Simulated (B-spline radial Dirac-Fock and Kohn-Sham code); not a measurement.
X-ray scattering factor of Po³⁷⁺

System: the Po³⁷⁺ ion, configuration 1s2 2s2 2p6 3s2 3p6 3d10 4s2 4p6 4d10 4f1.

These are calculated numbers from a B-spline atomic structure program; the model is Dirac-Fock orbitals of the configuration average with a finite nucleus. f₀ is the Fourier transform of the spherical electron density, S the Waller-Hartree incoherent function, and s = sin θ/λ.

```
s (Å⁻¹)      f₀       S
      0  47.000   0.000
   0.04  46.959   0.032
   0.05  46.937   0.051
   0.07  46.876   0.099
   0.08  46.838   0.129
   0.11  46.694   0.244
   0.13  46.574   0.339
   0.17  46.275   0.576
   0.22  45.796   0.952
   0.27  45.204   1.410
   0.35  44.044   2.295
   0.44  42.464   3.469
   0.56  40.001   5.234
   0.71  36.562   7.589
    0.9  32.053  10.558
   1.14  26.793  14.055
   1.45  21.496  18.097
   1.84  17.286  22.494
   2.34  14.194  26.934
   2.97  11.267  30.864
   3.76   8.139  34.284
   4.78   5.749  37.417
   6.06   4.513  40.151
```

f₀ starts at the number of electrons, 47, and has fallen to half at s ≈ 1.33 Å⁻¹. The sum of ⟨r²⟩ over the electrons is 3.446 bohr².
